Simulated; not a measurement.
## Nudged elastic band run: CH$_{2}$FOSi

The input (input.yaml):

```yaml
crystal:
  periodic: [false, false, false]
  atoms:
    - { symbol: O, position_ang: [-0.080491, 1.186056, -1.460619] }
    - { symbol: C, position_ang: [-0.571644, 0.398237, -0.6908] }
    - { symbol: Si, position_ang: [0.264527, -0.131375, 0.957312] }
    - { symbol: F, position_ang: [1.871683, 0.202768, 0.904602] }
    - { symbol: H, position_ang: [-1.586496, -0.048374, -0.883939] }
    - { symbol: H, position_ang: [0.102422, -1.607312, 1.173444] }
magnetization:
  spin_polarized: true
  initial_magnetization: 1
basis:
  gaussian: { orbitals: cc-pVDZ }
hamiltonian:
  xc: cam_b3lyp
  dispersion: d4
neb:
  order_check: false
  images: 7
  f_tol: 0.05
  max_iterations: 60
  final_atoms:
    - { symbol: O, position_ang: [0.11613056, -0.43958427, -1.09396826] }
    - { symbol: C, position_ang: [-0.6720462, 0.22889408, -0.25751793] }
    - { symbol: Si, position_ang: [-0.11243577, 0.57717716, 1.49060979] }
    - { symbol: F, position_ang: [1.35883257, -0.23188295, 1.17784609] }
    - { symbol: H, position_ang: [-1.62002684, 0.51199611, -0.73403912] }
    - { symbol: H, position_ang: [0.92954668, -0.64660013, -0.58293057] }
  initial_path:
    images:
      - { positions_ang: [[-0.080491, 1.186056, -1.460619], [-0.571644, 0.398237, -0.6908], [0.264527, -0.131375, 0.957312], [1.871683, 0.202768, 0.904602], [-1.586496, -0.048374, -0.883939], [0.102422, -1.607312, 1.173444]] }
      - { positions_ang: [[-0.06657702, 1.06196631, -1.46605829], [-0.56499073, 0.34654264, -0.63918363], [0.28823002, -0.12120957, 0.99197531], [1.88374776, 0.21481884, 0.98768227], [-1.59268438, -0.05954885, -0.78713139], [0.05227535, -1.44256937, 0.91271574]] }
      - { positions_ang: [[-0.05266303, 0.93787662, -1.47149759], [-0.55833746, 0.29484828, -0.58756725], [0.31193303, -0.11104413, 1.02663862], [1.89581253, 0.22686968, 1.07076254], [-1.59887277, -0.0707237, -0.69032379], [0.00212869, -1.27782674, 0.65198747]] }
      - { positions_ang: [[-0.03874905, 0.81378692, -1.47693688], [-0.55168418, 0.24315392, -0.53595088], [0.33563605, -0.1008787, 1.06130192], [1.90787729, 0.23892051, 1.15384282], [-1.60506115, -0.08189855, -0.59351618], [-0.04801796, -1.11308411, 0.39125921]] }
      - { positions_ang: [[-0.02483507, 0.68969723, -1.48237618], [-0.54503091, 0.19145956, -0.48433451], [0.35933907, -0.09071327, 1.09596523], [1.91994206, 0.25097135, 1.23692309], [-1.61124953, -0.09307341, -0.49670858], [-0.09816461, -0.94834148, 0.13053094]] }
      - { positions_ang: [[0.01040634, 0.40737686, -1.3852742], [-0.57678474, 0.20081819, -0.42763036], [0.24139536, 0.07625934, 1.19462637], [1.77966469, 0.13025777, 1.22215384], [-1.61344386, 0.05819397, -0.55604121], [0.15876321, -0.87290614, -0.04783444]] }
      - { positions_ang: [[0.04564775, 0.12505648, -1.28817222], [-0.60853856, 0.21017682, -0.37092622], [0.12345165, 0.24323195, 1.29328751], [1.63938732, 0.0095442, 1.20738459], [-1.61563819, 0.20946135, -0.61537385], [0.41569103, -0.7974708, -0.22619981]] }
      - { positions_ang: [[0.08088916, -0.15726389, -1.19107024], [-0.64029238, 0.21953545, -0.31422207], [0.00550794, 0.41020455, 1.39194865], [1.49910994, -0.11116938, 1.19261534], [-1.61783251, 0.36072873, -0.67470649], [0.67261886, -0.72203547, -0.40456519]] }
      - { positions_ang: [[0.11613056, -0.43958427, -1.09396826], [-0.6720462, 0.22889408, -0.25751793], [-0.11243577, 0.57717716, 1.49060979], [1.35883257, -0.23188295, 1.17784609], [-1.62002684, 0.51199611, -0.73403912], [0.92954668, -0.64660013, -0.58293057]] }
```

Launched with:

```bash
$ dft run input.yaml --threads 2 --pin off --max-ram 3072MiB --backend cpu --events-out ev --progress --plain --runs-dir out
```

Output, in part (warnings, iteration lines, the closing report on the highest movable image, with atoms numbered from 0):

```
NEB end point (image 0): max|allowed force component| = 1.249e-2 eV/Å (the criterion of neb.relax_end_points is 1.000e-2)
NEB end point (image 8): max|allowed force component| = 1.620e-2 eV/Å (the criterion of neb.relax_end_points is 1.000e-2)
NEB iter   1: max|band force component| = 1.361e1 eV/Å  barrier→ = 5.2674 eV  barrier← = 5.3362 eV  Δτ_max = 0.1959 Å  (449 SCF iters)
NEB iter   2: max|band force component| = 4.313e0 eV/Å  barrier→ = 3.5074 eV  barrier← = 3.5762 eV  Δτ_max = 0.1945 Å  (327 SCF iters)
NEB iter   3: max|band force component| = 1.900e0 eV/Å  barrier→ = 2.9140 eV  barrier← = 2.9828 eV  Δτ_max = 0.2000 Å  (308 SCF iters)
NEB iter   4: max|band force component| = 9.683e-1 eV/Å  barrier→ = 2.4921 eV  barrier← = 2.5609 eV  Δτ_max = 0.0706 Å  (306 SCF iters)
NEB iter   5: max|band force component| = 8.505e-1 eV/Å  barrier→ = 2.3767 eV  barrier← = 2.4455 eV  Δτ_max = 0.1407 Å  (305 SCF iters)
NEB iter   6: max|band force component| = 9.594e-1 eV/Å  barrier→ = 2.0668 eV  barrier← = 2.1355 eV  Δτ_max = 0.0708 Å  (321 SCF iters)
NEB iter   7: max|band force component| = 8.650e-1 eV/Å  barrier→ = 1.8802 eV  barrier← = 1.9489 eV  Δτ_max = 0.0716 Å  (304 SCF iters)
NEB iter   8: max|band force component| = 6.187e-1 eV/Å  barrier→ = 1.8079 eV  barrier← = 1.8767 eV  Δτ_max = 0.0705 Å  (310 SCF iters)
NEB iter   9: max|band force component| = 6.047e-1 eV/Å  barrier→ = 1.8343 eV  barrier← = 1.9030 eV  Δτ_max = 0.0701 Å  (310 SCF iters)
NEB iter  10: max|band force component| = 1.855e0 eV/Å  barrier→ = 1.8010 eV  barrier← = 1.8698 eV  CI = image 5  Δτ_max = 0.0710 Å  (324 SCF iters)
NEB iter  11: max|band force component| = 1.730e0 eV/Å  barrier→ = 2.0869 eV  barrier← = 2.1557 eV  CI = image 5  Δτ_max = 0.1432 Å  (318 SCF iters)
NEB iter  12: max|band force component| = 8.560e-1 eV/Å  barrier→ = 2.4974 eV  barrier← = 2.5662 eV  CI = image 5  Δτ_max = 0.1422 Å  (302 SCF iters)
NEB iter  13: max|band force component| = 6.061e-1 eV/Å  barrier→ = 2.5068 eV  barrier← = 2.5756 eV  CI = image 5  Δτ_max = 0.1377 Å  (324 SCF iters)
NEB iter  14: max|band force component| = 7.594e-1 eV/Å  barrier→ = 2.4950 eV  barrier← = 2.5638 eV  CI = image 5  Δτ_max = 0.0708 Å  (303 SCF iters)
NEB iter  15: max|band force component| = 3.375e-1 eV/Å  barrier→ = 2.4945 eV  barrier← = 2.5633 eV  CI = image 5  Δτ_max = 0.0410 Å  (299 SCF iters)
NEB iter  16: max|band force component| = 1.955e-1 eV/Å  barrier→ = 2.4943 eV  barrier← = 2.5631 eV  CI = image 5  Δτ_max = 0.0201 Å  (284 SCF iters)
NEB iter  17: max|band force component| = 1.563e-1 eV/Å  barrier→ = 2.4943 eV  barrier← = 2.5631 eV  CI = image 5  Δτ_max = 0.0188 Å  (291 SCF iters)
NEB iter  18: max|band force component| = 8.065e-2 eV/Å  barrier→ = 2.4943 eV  barrier← = 2.5631 eV  CI = image 5  Δτ_max = 0.0112 Å  (270 SCF iters)
NEB iter  19: max|band force component| = 4.083e-2 eV/Å  barrier→ = 2.4943 eV  barrier← = 2.5631 eV  CI = image 5  Δτ_max = 0.0000 Å  (621 SCF iters)
Total energy: -13706.11214958 eV, -503.6903311604 hartree
Atom 0 at     0.212496     0.210705    -1.369288 Å, force    -0.000522    -0.000154    -0.000618 eV/Å
Atom 1 at    -0.560446     0.082498    -0.243572 Å, force     0.001664     0.000721     0.001224 eV/Å
Atom 2 at     0.119380     0.272998     1.533350 Å, force    -0.000023    -0.000341    -0.000589 eV/Å
Atom 3 at     1.728167     0.175426     1.144898 Å, force    -0.000690     0.000317     0.000389 eV/Å
Atom 4 at    -1.655744     0.095874    -0.413458 Å, force     0.000215    -0.000262    -0.000052 eV/Å
Atom 5 at     0.156150    -0.837501    -0.651930 Å, force    -0.000644    -0.000280    -0.000353 eV/Å
Dipole moment:    -0.395942    -0.180714     0.138926 e Å
```

The run converged. The profile has 2 maxima (images 3, 5) with wells between them (image 4): this band takes more than one step, which may be the mechanism or a detour left from its start path. Neighbouring images differ by up to 1.5 eV, so the band resolves the path poorly. A vibrational analysis at the climbing image gives one clearly imaginary mode, 1936i cm⁻¹: a first-order saddle point.

Final band (atoms are numbered from 1 in the order of the input):

```json
{"image": "0", "path coordinate (Å)": "0.00", "energy (kJ/mol)": "0.0", "Si3–H6 (Å)": "1.50", "O1–H6 (Å)": "3.84"}
{"image": "1", "path coordinate (Å)": "0.62", "energy (kJ/mol)": "13.8", "Si3–H6 (Å)": "1.50", "O1–H6 (Å)": "3.35"}
{"image": "2", "path coordinate (Å)": "1.24", "energy (kJ/mol)": "84.3", "Si3–H6 (Å)": "1.56", "O1–H6 (Å)": "2.66"}
{"image": "3", "path coordinate (Å)": "1.86", "energy (kJ/mol)": "94.3", "Si3–H6 (Å)": "1.80", "O1–H6 (Å)": "2.15"}
{"image": "4", "path coordinate (Å)": "2.48", "energy (kJ/mol)": "92.6", "Si3–H6 (Å)": "2.23", "O1–H6 (Å)": "1.94"}
{"image": "5", "path coordinate (Å)": "3.11", "energy (kJ/mol)": "240.7", "Si3–H6 (Å)": "2.45", "O1–H6 (Å)": "1.27"}
{"image": "6", "path coordinate (Å)": "3.57", "energy (kJ/mol)": "97.0", "Si3–H6 (Å)": "2.71", "O1–H6 (Å)": "0.98"}
{"image": "7", "path coordinate (Å)": "4.03", "energy (kJ/mol)": "17.4", "Si3–H6 (Å)": "2.78", "O1–H6 (Å)": "0.97"}
{"image": "8", "path coordinate (Å)": "4.49", "energy (kJ/mol)": "-6.6", "Si3–H6 (Å)": "2.62", "O1–H6 (Å)": "0.98"}
```

Run time: 4.3 min on 2 threads of Arm Neoverse V2, with other jobs on the host, peak memory 0.19 GiB.
